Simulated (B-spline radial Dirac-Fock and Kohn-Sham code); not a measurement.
# Scattering functions of Tc⁴⁰⁺

System: Tc⁴⁰⁺, configuration [He] 2s1.

Calculated with a radial atomic solver, using Dirac-Fock orbitals of the configuration average with a finite nucleus. f₀ is the Fourier transform of the spherical electron density, S the Waller-Hartree incoherent function, and s = sin θ/λ.

| s (Å⁻¹) | f₀ | S |
| --- | --- | --- |
| 0 | 3.000 | 0.000 |
| 0.03 | 3.000 | 0.000 |
| 0.04 | 3.000 | 0.001 |
| 0.06 | 2.999 | 0.001 |
| 0.07 | 2.999 | 0.002 |
| 0.09 | 2.998 | 0.003 |
| 0.12 | 2.997 | 0.005 |
| 0.15 | 2.996 | 0.008 |
| 0.19 | 2.993 | 0.014 |
| 0.24 | 2.989 | 0.022 |
| 0.3 | 2.983 | 0.034 |
| 0.38 | 2.973 | 0.053 |
| 0.48 | 2.957 | 0.084 |
| 0.61 | 2.932 | 0.133 |
| 0.78 | 2.890 | 0.211 |
| 0.99 | 2.827 | 0.322 |
| 1.25 | 2.736 | 0.475 |
| 1.59 | 2.599 | 0.680 |
| 2.02 | 2.415 | 0.918 |
| 2.56 | 2.187 | 1.158 |
| 3.25 | 1.936 | 1.378 |
| 4.13 | 1.695 | 1.592 |
| 5.24 | 1.485 | 1.839 |

f₀ starts at the number of electrons, 3, and has fallen to half at s ≈ 5.16 Å⁻¹. The sum of ⟨r²⟩ over the electrons is 0.02566 bohr².
